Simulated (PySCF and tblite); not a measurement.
The numbers below are computed, except where a source is named.
C₇H₈FN, numbered as in [NH2:1][CH2:2][c:3]1[cH:4][cH:5][cH:6][c:7]([F:8])[cH:9]1.

The ensemble was built from 90 distance-geometry starts (ETKDG, MMFF94s, GFN2-xTB) and rests on GFN2-xTB geometries. Free energies are PBE0-D3(BJ)/pcSseg-1 single points with GFN2-xTB rigid-rotor and vibrational terms (modes under about 100 cm⁻¹ blended into free rotors). Symmetry numbers and mirror images are counted. Conformers within 3 kcal/mol (GFN2-xTB free energy) were kept, 10 at most. Run with PySCF (density fitting) and tblite.

Rotational constants are equilibrium values for the commonest isotopes; dipoles come from the energy level named.

Torsions listed: H1–N1–C2–C3, N1–C2–C3–C4. Of a mirror pair one member is shown.

| conformer | shape | symmetry | weight % |
| --- | --- | --- | --- |
| 1 | -178°, -150° | C1 (pair) | 48.2 |
| 2 | -63°, -33° | C1 (pair) | 34.8 |
| 3 | 59°, -88° | C1 (pair) | 17.0 |

Sets of constants, in random order:

| set | A (MHz) | B (MHz) | C (MHz) | abs μa (D) | abs μb (D) | abs μc (D) |
| --- | --- | --- | --- | --- | --- | --- |
| P | 2982 | 1146 | 885 | 0.16 | 1.35 | 0.38 |
| Q | 3523 | 1072 | 843 | 2.00 | 0.41 | 0.45 |
| R | 2734 | 1249 | 876 | 2.24 | 1.87 | 0.61 |

**Question.** Match each set to its conformer.

**Answer.** P is conformer 3, Q is conformer 2, R is conformer 1.

Time and hardware: the calculation behind this (17 atoms in its input) took 65 s of wall time on one thread of Intel Xeon 6975P-C. The host was shared, so the time is rough.
